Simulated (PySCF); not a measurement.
Gas-phase reaction: 2 SiF3 + 4 (CH3)3SiH + CH2FCF3 = 4 (CH3)2SiF2 + 2 (CH3)3SiF

Method: PySCF energies (xtb for GFN2) plus ideal-gas RRHO corrections (1 bar). † marks an energy on the PBE0/def2-TZVP geometry and frequencies; other levels use their own. Open shells (unrestricted): SiF3 (multiplicity 2); the rest are closed-shell singlets. GFN2 has no spin-polarisation term.

GFN2-xTB gives ΔH°(298 K) = -1088 kJ.

Q: What do ωB97X-V/def2-TZVP†, r2SCAN/def2-TZVP†, LDA/def2-TZVP† give?

A: ωB97X-V/def2-TZVP†: -1300 kJ; r2SCAN/def2-TZVP†: -1282 kJ; LDA/def2-TZVP†: -1276 kJ. For scale, ΔH°(298 K) is -1088 kJ at this level, -1326 kJ at ωB97M-V/def2-TZVP†, and runs from -1339 to -1088 kJ over the 18 levels computed († marks an energy on the PBE0/def2-TZVP geometry).
